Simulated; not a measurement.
Values are calculated unless marked as measured or tabulated.
All-electron atom: Kr18+ in [Ne] 3s2 3p5 4s1 (not the ground configuration). Level of theory: scalar-relativistic Kohn-Sham, PBE, spin-polarised, spherical densities, finite nucleus; open shells are filled with parallel spins first; Fermi nuclear charge, rms radius 4.1884 fm (a radial shooting solver on a logarithmic mesh with Libxc functionals).

X-ray form factor f0, the Fourier transform of the density (f0(0) = 18):

| sin(theta)/lambda (1/angstrom) | f0 (electrons) |
|---|---|
| 0.05 | 17.945 |
| 0.1 | 17.784 |
| 0.15 | 17.523 |
| 0.2 | 17.173 |
| 0.25 | 16.747 |
| 0.3 | 16.261 |
| 0.4 | 15.171 |
| 0.5 | 14.015 |
| 0.6 | 12.877 |
| 0.8 | 10.826 |
| 1 | 9.160 |
| 1.25 | 7.613 |
| 1.5 | 6.558 |
| 2 | 5.225 |

Run time: the calculation behind this needed 0.17 s (wall time) on one thread of Arm Neoverse N1. The host was shared with other jobs, which can slow a run.
